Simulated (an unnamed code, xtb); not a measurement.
# Isomers of C4H6BNS in order of energy

5 gas-phase structures of C4H6BNS, from a drawn sample of its isomers (lower ones may exist). Each was relaxed with GFN2-xTB:

A. `NC1=CC=CB1S`, a singlet
B. `NC1=C(S)BC=C1`, a singlet
C. `NC1=CC=C(S)B1`, a singlet
D. `NC1=CBC(S)=C1`, a singlet
E. `NB1C=CC=C1S`, a singlet

Q: Estimate their order in r2SCAN-D4/def2-SVP energy at these geometries, lowest first.

A: Calculated order at r2SCAN-D4/def2-SVP: E (0.000), A (0.318), D (1.194), B (1.547), C (1.938) eV.

Energies above the lowest of each column, in eV; the last columns are at PBE0-D3(BJ)/def2-SVP geometries and were run for some of them only (a dash: not run or not comparable):

```json
{"structure": "E", "GFN2-xTB": "0.000", "HF/STO-3G": "0.000", "r2SCAN-D4/def2-SVP": "0.000", "PBE0-D3(BJ)/def2-SVP": "0.000", "CCSD(T)/def2-SVP + ΔMP2/def2-TZVPP": "0.000"}
{"structure": "A", "GFN2-xTB": "0.174", "HF/STO-3G": "0.816", "r2SCAN-D4/def2-SVP": "0.318", "PBE0-D3(BJ)/def2-SVP": "0.316", "CCSD(T)/def2-SVP + ΔMP2/def2-TZVPP": "0.632"}
{"structure": "D", "GFN2-xTB": "0.573", "HF/STO-3G": "1.621", "r2SCAN-D4/def2-SVP": "1.194", "PBE0-D3(BJ)/def2-SVP": "–", "CCSD(T)/def2-SVP + ΔMP2/def2-TZVPP": "–"}
{"structure": "B", "GFN2-xTB": "0.744", "HF/STO-3G": "1.875", "r2SCAN-D4/def2-SVP": "1.547", "PBE0-D3(BJ)/def2-SVP": "–", "CCSD(T)/def2-SVP + ΔMP2/def2-TZVPP": "–"}
{"structure": "C", "GFN2-xTB": "0.979", "HF/STO-3G": "2.087", "r2SCAN-D4/def2-SVP": "1.938", "PBE0-D3(BJ)/def2-SVP": "–", "CCSD(T)/def2-SVP + ΔMP2/def2-TZVPP": "–"}
```

Every level run on E puts it lowest or level with the lowest. Some further structures that were screened fall inside this span and aren't listed. Flexible structures stand in one conformer each, not always the lowest. Frequencies (GFN2-xTB) were run for A, E alone. ΔMP2 is the change of the MP2 energy from the smaller to the larger basis.

Over these structures GFN2-xTB departs from r2SCAN-D4/def2-SVP by 0.347 eV on average once a common shift is removed. The r2SCAN-D4/def2-SVP energy: about 1.6 s on a shared host (unnamed code).

Hardware used for the timed runs behind this: 2 threads of Intel Xeon 6975P-C (Granite Rapids). The machines were shared, and the unnamed code was a development build.
